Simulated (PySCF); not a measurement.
Species: [AlBr4]- (charge -1).
Z-matrix (Å and degrees, PBE0-D3(BJ)/def2-SVP geometry), rows numbered from 1:
```
Al
Br  1  2.3253
Br  1  2.3232  2  109.69
Br  1  2.3241  2  110.34  3  -120.18
Br  1  2.3218  2  109.86  3   119.75
```

Computed at PBE0/pcSseg-1 (pcSseg-2 on Al) (PySCF, non-relativistic), with Q(79Br) = 0.313 b: Br2, 79Br (I = 3/2): χzz = 224.5 MHz, η = 0.003.

Question: Where would the pure quadrupole (NQR) lines of 79Br at Br2 fall for the rigid, isolated species?

Answer: From ν = (|χ|/2)√(1 + η²/3): ν = 112.3 MHz (bromine bonded to Al). For 81Br the ratio of quadrupole moments, 0.8354, gives 93.78 MHz.

Question: Apply the simplest Townes–Dailey estimate (no s hybridisation, no π bonding), ionic character = 1 − χzz/χ0, where χ0 is the coupling for one missing p electron along the bond: 769.76 MHz for 79Br.

Answer: Br2 on Al1: 1 − (224.5)/(769.76) = 0.71. In this model a purely covalent bond gives χ0 and a free halide ion gives zero; s hybridisation or π bonding, where present, is counted here as ionic character.

In a crystal, neighbours and librations shift these lines. The calculation is non-relativistic, for bromine too. The pcSseg-1 basis has no diffuse functions, a weakness for an anion. A larger basis could move these couplings by a tenth or more.

Timing: the PBE0/pcSseg-1 Al:pcSseg-2 NMR shielding run behind this (5 atoms in its input) took 46 s on one thread of Arm Neoverse V1, with a peak memory of 1.3 GiB. The host was shared with other jobs.
